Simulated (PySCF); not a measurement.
This PySCF input asks for the NMR shieldings of `InChI=1S/C7H13FSi2/c1-3-9(2)6-7-4-5-10(7)8/h1,7,9-10H,4-6H2,2H3/t7-,9-,10+/m1/s1`; the geometry comes from GFN2-xTB.

```python
import basis_set_exchange as bse
import numpy as np
from pyscf import gto, dft
from pyscf.prop import nmr

atoms = """
C     4.064418    1.978345    0.064900
C     3.142054    1.254501   -0.201019
Si    1.722045    0.130673   -0.608621
C     2.258380   -1.665321   -0.290919
C     0.278676    0.625726    0.535960
C    -0.959510   -0.246995    0.377187
C    -2.172002    0.173162    1.247801
C    -3.309461    0.006359    0.215709
Si   -2.039947   -0.145015   -1.194756
F    -2.111720   -1.504112   -2.075906
H     4.871727    2.612763    0.296275
H     1.356852    0.328746   -2.022844
H     3.171012   -1.899975   -0.830651
H     2.447495   -1.846764    0.763967
H     1.493828   -2.364769   -0.617493
H     0.009773    1.667248    0.346452
H     0.609951    0.582194    1.577917
H    -0.687115   -1.282109    0.605200
H    -2.075775    1.216393    1.547615
H    -2.299955   -0.428440    2.146968
H    -4.010571    0.836852    0.200397
H    -3.886722   -0.900813    0.387502
H    -1.878187    0.898335   -2.188625
"""
names = dict.fromkeys(["C", "Si", "F", "H"], "pcSseg-1")
basis = {el: gto.basis.parse(bse.get_basis(n, elements=[el], fmt="nwchem")) for el, n in names.items()}
mol = gto.M(atom=atoms, basis=basis, charge=0, verbose=0)
mf = dft.RKS(mol, xc="PBE0")
mf.grids.level = 2
mf.grids.alignment = dft.numint.BLKSIZE   # the property module wants whole blocks of grid points
mf.conv_tol = 1e-9
mf.kernel()

calc = nmr.RKS(mf)   # GIAO
C = mf.mo_coeff
Co = C[:, mf.mo_occ > 0]
resp = mf.gen_response(singlet=True, hermi=2)
def vind(x):   # induced exchange potential for any number of trial vectors
    d = np.einsum("pi,xij,qj->xpq", C, 2 * x.reshape(-1, C.shape[1], Co.shape[1]), Co, optimize=True)
    return np.einsum("xpq,pi,qj->xij", resp(d - d.transpose(0, 2, 1)), C, Co, optimize=True).ravel()
mo1, _ = nmr.rhf.solve_mo1(calc, with_cphf=vind)
sigma = calc.kernel(mo1)
for i, s in enumerate(sigma):   # ppm
    print("%2d %-2s %9.2f" % (i, mol.atom_pure_symbol(i), np.trace(s) / 3))
```

Q: What are the results?

A: 
```
 0 C      84.08
 1 C      96.49
 2 Si    393.95
 3 C     190.91
 4 C     164.55
 5 C     148.54
 6 C     158.68
 7 C     167.44
 8 Si    319.22
 9 F     349.41
10 H      29.89
11 H      27.13
12 H      31.30
13 H      31.53
14 H      31.43
15 H      30.70
16 H      30.56
17 H      29.47
18 H      30.32
19 H      29.28
20 H      30.16
21 H      29.97
22 H      26.20
```

These numbers come from an equivalent density-fitted implementation of the same equations, which agrees with the script to about 0.01 ppm for H and up to a few tenths of a ppm for heavy atoms, so last digits may differ.

Q: Turn these shieldings into chemical shifts. Scale: $^{13}$C (σ = 186.93 ppm), $^{29}$Si (σ = 349.16 ppm), $^{1}$H (σ = 31.72 ppm) vs TMS; $^{19}$F (σ = 170.95 ppm) vs CFCl3 (reference shieldings calculated alike).

A: Averaging equivalent atoms: C 0: 102.8; C 1: 90.4; C 5: 38.4; C 6: 28.2; C 4: 22.4; C 7: 19.5; C 3: -4.0; Si 8: 29.9; Si 2: -44.8; F 9: -178.5; H 22: 5.52; H 11: 4.59; H 19: 2.44; H 17: 2.25; H 10: 1.83; H 21: 1.75; H 20: 1.56; H 18: 1.39; H 16: 1.16; H 15: 1.02; H 12/13/14: 0.30 ppm. Unscaled 19F shifts against computed CFCl3 carry errors that often reach 10 to 50 ppm.

Size and cost of the density-fitted run: 249 basis functions, 2.4 min wall time on 1 thread of an Arm Neoverse N1, shared host; peak memory 1.2 GiB.
